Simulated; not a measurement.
The numbers below are computed, except where a source is named.
All-electron atom: the mendelevium ion Md53+ in [Kr] 4d10 4f2 (the NIST ground configuration). Level of theory: scalar-relativistic Kohn-Sham, SCAN, spin-polarised, spherical densities, finite nucleus; open shells are filled with parallel spins first (spin-orbit coupling, left out, can overturn this in heavy ions); meta-GGA in the generalised Kohn-Sham scheme; Fermi nuclear charge, rms radius 5.89 fm (estimated from 0.836 A^(1/3) + 0.57 fm) (a radial shooting solver on a logarithmic mesh with Libxc functionals).

Unscreened Slater integrals over Kohn-Sham orbitals (cm^-1). They are taken over the spin-up orbitals.

integral,value
"F0(4f,4f)",766560
"F2(4f,4f)",413720
"F4(4f,4f)",272070
"F6(4f,4f)",199770
"F0(4f,4d)",723730
"F2(4f,4d)",359520
"F4(4f,4d)",233140
"G1(4f,4d)",356110
"G3(4f,4d)",249960
"G5(4f,4d)",184990
"F0(4f,4p)",724720
"F2(4f,4p)",364630
"G2(4f,4p)",281930
"G4(4f,4p)",209150
"F0(4f,4s)",753320
"G3(4f,4s)",268150
"F0(4d,4d)",700570
"F2(4d,4d)",356130
"F4(4d,4d)",242640
"F0(4d,4p)",700560
"F2(4d,4p)",357690
"G1(4d,4p)",445320
"G3(4d,4p)",285200
"F0(4d,4s)",723680
"G2(4d,4s)",359450
"F0(4p,4p)",702650
"F2(4p,4p)",364490
"F0(4p,4s)",725310
"G1(4p,4s)",480400
"F0(4s,4s)",751660

Derived for the open shells (J is the average intra-shell exchange parameter used in DFT+U). 4f: F4/F2 = 0.658, F6/F2 = 0.483, J = (286 F2 + 195 F4 + 250 F6)/6435 = 34390 cm^-1.

Time and hardware: the run behind this took 0.2 s of wall time on one thread (processor not recorded).
